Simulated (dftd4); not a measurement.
C₂H₆N, charge -1, singlet, geometry from GFN2-xTB (a state made from the parent by changing its charge); D4 for hf (dftd4).

Input for dftd4:
```
$ dftd4 mol.xyz --func hf --charge -1 --json dftd4.json --noedisp --grad

# file mol.xyz
9

C      1.15126027    -0.02803596     0.09348574
N     -0.03481890     0.23113525    -0.59367634
C     -1.13380050    -0.08786566     0.20421031
H      1.29868286    -1.11798318     0.42434344
H      1.28649461     0.55232835     1.07535851
H      2.01823511     0.22309803    -0.53461814
H     -1.19146085    -1.18318258     0.54500548
H     -2.06932891     0.11607341    -0.33655174
H     -1.20364910     0.48712896     1.19602055
```

The log (banner, timings and long lists left out):

```
                    ____  _____ _____     ____  _  _
      -------------|  _ \|  ___|_   _|---|  _ \| || |------------
     |             | | | | |_    | | ___ | | | | || |_           |
     |             | |_| |  _|   | ||___|| |_| |__   _|          |
     |             |____/|_|     |_|     |____/   |_|            |
     |             ===================================           |
     |            E. Caldeweyher, S. Ehlert & S. Grimme          |
     |          Mulliken Center for Theoretical Chemistry        |
     |                    University of Bonn                     |
      -----------------------------------------------------------

Rational (Becke-Johnson) damping: hf-D4-ATM
---------------------
  s6         1.0000
  s8         1.6168
  s9         1.0000
  a1         0.4496
  a2         3.3574
 alp        16.0000
--------------------

Dispersion energy:      -2.2742276586470E-02 Eh

Gradient norm:           3.0941125208861E-03 Eh/a0
--------------------------------------------------
     #    Z           dE/dx      dE/dy      dE/dz
--------------------------------------------------
     1    6 C     1.899E-03 -1.217E-04  3.478E-04
     2    7 N    -5.514E-05  3.660E-04 -9.402E-04
     3    6 C    -1.848E-03 -2.198E-04  5.294E-04
     4    1 H     4.674E-04 -1.143E-04 -1.343E-05
     5    1 H     4.658E-04  9.914E-05  6.975E-05
     6    1 H     2.498E-04  3.382E-05 -8.208E-05
     7    1 H    -4.599E-04 -1.386E-04  3.150E-05
     8    1 H    -2.580E-04  2.052E-05 -5.748E-05
     9    1 H    -4.614E-04  7.486E-05  1.147E-04
--------------------------------------------------

Virial:
--------------------------------------------------
      component           x          y          z
--------------------------------------------------
          x       1.442E-02  3.331E-04 -5.991E-04
          y       3.331E-04  9.452E-04 -4.279E-04
          z      -5.991E-04 -4.279E-04  1.863E-03
--------------------------------------------------

[Info] Dispersion results written to 'dftd4.txt'
[Info] JSON dump of results written to 'dftd4.json'
```
